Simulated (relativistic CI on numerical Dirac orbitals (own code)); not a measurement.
**Radial parameters of Db LXXXIV**

Calculated at this level of theory: Dirac-Coulomb-Breit CI, orbitals from a KLI potential per configuration, model QED, unscaled Slater integrals (own radial code, finite nucleus).

Slater integrals F^k, G^k are unscaled and averaged over j, outside the closed core [Ne]; ζ comes from projecting the Hamiltonian with its Breit term on Σ l·s of the shell.

- 3s2 3p6 3d4: F^2(3d,3d) = 930150, F^4(3d,3d) = 600930, ζ(3d) = 1.2102e+06 cm⁻¹; <r>(3d) = 0.1097, <r^2>(3d) = 0.01394 (bohr units).
- 3s2 3p5 3d5: ζ(3p) = 1.0608e+07, F^2(3d,3d) = 929530, F^4(3d,3d) = 600500, F^2(3p,3d) = 811320, G^1(3p,3d) = 863050, G^3(3p,3d) = 573540, ζ(3d) = 1.2047e+06 cm⁻¹; <r>(3p) = 0.1192, <r^2>(3p) = 0.01668, <r>(3d) = 0.1098, <r^2>(3d) = 0.01396 (bohr units).
- 3s2 3p4 3d6: F^2(3p,3p) = 792790, ζ(3p) = 1.0608e+07, F^2(3d,3d) = 928870, F^4(3d,3d) = 600060, F^2(3p,3d) = 811050, G^1(3p,3d) = 863140, G^3(3p,3d) = 573490, ζ(3d) = 1.1992e+06 cm⁻¹; <r>(3p) = 0.1193, <r^2>(3p) = 0.01669, <r>(3d) = 0.1099, <r^2>(3d) = 0.01398 (bohr units).

Give the Racah parameters of the d shell in 3s2 3p6 3d4.

B = F²/49 − 5F⁴/441 = 12169 cm⁻¹ and C = 35F⁴/441 = 47692 cm⁻¹.

Averages of the first 10 configurations, taken without configuration mixing, which lowers the lowest level and can move excited configurations by several eV; other configurations of the list can lie among them:

| Configuration | Parity | States | Average energy above the lowest level (eV) |
| --- | --- | --- | --- |
| 3s2 3p6 3d4 | even | 210 | 912.8 |
| 3s2 3p5 3d5 | odd | 1512 | 2298.7 |
| 3s2 3p4 3d6 | even | 3150 | 3698.0 |
| 3s 3p6 3d5 | even | 504 | 4022.1 |
| 3p6 3d6 | even | 210 | 7149.6 |
| 3s 3p5 3d6 | odd | 2520 | 5405.4 |
| 3s2 3p6 3d3 4s | even | 240 | 5063.2 |
| 3s2 3p6 3d3 4p | odd | 720 | 5727.7 |
| 3s2 3p6 3d3 4d | even | 1200 | 6277.8 |
| 3s2 3p5 3d4 4s | odd | 2520 | 6435.2 |

Timing: the run behind this took 1.6 s on one thread (processor not recorded).
